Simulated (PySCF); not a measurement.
One molecule, a ladder of functionals, a line

Molecule: `[BH2-](/C=N/C)[PH3+]`, C2H9BNP.

Mapped SMILES: `[CH3:1]/[N:2]=[CH:3]/[BH2-:4][PH3+:5]`; H(Xn) means a hydrogen on atom n.

GIAO shieldings (ppm, equivalent atoms averaged) in PySCF 2.14.0 with density-fitted response routines on the PBE0-D3(BJ)/def2-SVP geometry, basis pcSseg-1, gas phase, non-relativistic:

| functional | exact exchange (%) | σ(C1) |
| --- | --- | --- |
| BLYP | 0 | 120.2 |
| BP86 | 0 | 124.8 |
| PBE | 0 | 125.5 |
| B3LYP | 20 | 125.4 |
| PBE0 | 25 | 131.3 |
| mPW1PW91 | 25 | 130.4 |
| HF | 100 | 142.6 |

(1) Fit each shielding as a line in the percentage of exact exchange.

(2) What does the line predict for BHandHLYP (50 %), and what does the run give?

Results:

(1) σ(C1) = 123.9 + 0.19 x (rms 2.2 ppm). The functionals also differ in their semilocal parts, which the line can't hold; Hartree–Fock has no correlation at all.

(2) σ(C1): 133.4 predicted, 132.1 computed ppm.

Timing: 8 timed runs behind this (inputs of 14 atoms) took 5.1 to 17 s of wall time each (median 14 s), on one thread (processor not recorded). Of these: HF/pcSseg-1 NMR shielding, 5.1 s; PBE/pcSseg-1 NMR shielding, 17 s. Each time covers all that its run computed.
